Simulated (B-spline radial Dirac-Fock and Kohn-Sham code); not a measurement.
# X-ray scattering factor of Np⁸³⁺

System: the Np⁸³⁺ ion, [He] 2s2 2p6.

These are calculated numbers from a radial finite-basis atomic code; the model is configuration-average Dirac-Fock orbitals. f₀ is the Fourier transform of the spherical electron density, S the Waller-Hartree incoherent function, and s = sin θ/λ.

```tsv
s (Å⁻¹)	f₀	S
0	10.000	0.000
0.07	9.999	0.001
0.09	9.998	0.002
0.11	9.998	0.003
0.14	9.996	0.005
0.17	9.994	0.007
0.2	9.992	0.009
0.25	9.988	0.015
0.31	9.981	0.023
0.38	9.971	0.034
0.47	9.956	0.052
0.57	9.936	0.076
0.71	9.900	0.118
0.87	9.851	0.176
1.07	9.776	0.265
1.31	9.667	0.393
1.61	9.503	0.584
1.98	9.262	0.861
2.43	8.917	1.251
2.99	8.425	1.795
3.67	7.761	2.507
4.51	6.893	3.402
5.54	5.839	4.440
```

f₀ starts at the number of electrons, 10. The sum of ⟨r²⟩ over the electrons is 0.02698 bohr².
